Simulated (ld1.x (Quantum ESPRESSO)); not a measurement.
**LDA (PZ) PAW dataset for At, scalar-relativistic all-electron reference.**

- Element: astatine (At)
- Generator: ld1.x (Quantum ESPRESSO) 7.5
- Type: PAW
- Functional: LDA (PZ)
- Relativity: scalar-relativistic
- Frozen core: [Xe] 4f14
- Valence charge: 17
- Reference configuration: 5d10 6s2 6p5
- Partial waves: 6s (bound): rcut 1.45, rcutus 1.65 bohr; 6s channel at -0.45 Ry: rcut 1.45, rcutus 1.65 bohr; 6p (bound): rcut 1.65, rcutus 1.95 bohr; 6p channel at 2.1 Ry: rcut 1.65, rcutus 1.95 bohr; 5d (bound): rcut 1.45, rcutus 1.75 bohr; 5d channel at -0.25 Ry: rcut 1.45, rcutus 1.75 bohr
- Local potential: all-electron potential smoothed inside 1.25 bohr (lloc = -1)
- Core correction: Bessel-smoothed model core inside 1.05 bohr
- Augmentation charge: BG, radius 1.50 bohr

Poles of the logarithmic derivatives, all-electron (AE) and pseudo (PS). s: poles at 1.0 (AE) and 1.0 (PS) Ry. p: poles at 3.6 (AE) and 3.6 (PS) Ry. d: poles at -2.7 (AE) and -4.8, -2.7, 4.8 (PS) Ry. Test radius 2.15 bohr.

* Ghost test: ghost states, extra bound levels that the all-electron valence spectrum of the same l lacks: s at -271.8 eV, p at -89.2 eV (d not tested); a true bound ghost makes a file unfit for plane-wave use (spherical-Bessel basis up to 400 Ry, 20 bohr box)
* Largest excitation error: -95 meV (all-electron minus pseudo) for 5d9 6s2 6p5, out of 7 test configurations
* Lowest eigenvalue of the overlap operator: -1.33 (d channel); it is negative, so in a basis up to 400 Ry S is not positive definite and the file is unfit for use

Note: ghost states, extra bound levels that the all-electron valence spectrum of the same l lacks: s at -271.8 eV, p at -89.2 eV (d not tested). A true bound ghost makes a file unfit for plane-wave use. Its overlap operator is not positive definite in a basis up to 400 Ry (lowest eigenvalue d -1.33), so the file is unfit for use: the generalised eigenproblem breaks down once the basis is large enough, and its test numbers describe a broken file.

The calculation behind this took 2.3 s of wall time on one thread (processor not recorded).
